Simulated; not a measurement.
Series: Si29H36 with surface Si-H replaced by Si-OCH3. Gas-phase values, no solvent. Each species was relaxed from one start; no search for lower structures was made at this level.

The numbers are results of PBE0-D3(BJ)/def2-SVP // PBE-D3(BJ)/def2-SVP, not measurements.

```json
[
 {"species": "0 of 12 monohydride sites (Si29H36 nanodot)", "vertical ionisation energy (Delta-SCF) (eV)": "8.06", "HOMO–LUMO gap (eV)": "5.35", "vertical electron affinity (Delta-SCF) (eV)": "0.94", "HOMO (eV)": "-7.17"},
 {"species": "1 of 12 monohydride sites (Si29H35(OCH3)1 nanodot, groups spread as far apart as possible)", "vertical ionisation energy (Delta-SCF) (eV)": "…", "HOMO–LUMO gap (eV)": "5.12", "vertical electron affinity (Delta-SCF) (eV)": "0.98", "HOMO (eV)": "-6.97"},
 {"species": "2 of 12 monohydride sites (Si29H34(OCH3)2 nanodot, groups spread as far apart as possible)", "vertical ionisation energy (Delta-SCF) (eV)": "…", "HOMO–LUMO gap (eV)": "4.97", "vertical electron affinity (Delta-SCF) (eV)": "1.05", "HOMO (eV)": "…"},
 {"species": "4 of 12 monohydride sites (Si29H32(OCH3)4 nanodot, groups spread as far apart as possible)", "vertical ionisation energy (Delta-SCF) (eV)": "–", "HOMO–LUMO gap (eV)": "4.91", "vertical electron affinity (Delta-SCF) (eV)": "–", "HOMO (eV)": "-6.80"}
]
```

Question: What belongs in the gaps?

Answer: 
- 1 of 12 monohydride sites (Si29H35(OCH3)1 nanodot, groups spread as far apart as possible), vertical ionisation energy (Delta-SCF) (eV): 7.89
- 2 of 12 monohydride sites (Si29H34(OCH3)2 nanodot, groups spread as far apart as possible), vertical ionisation energy (Delta-SCF) (eV): 7.78
- 2 of 12 monohydride sites (Si29H34(OCH3)2 nanodot, groups spread as far apart as possible), HOMO (eV): -6.87
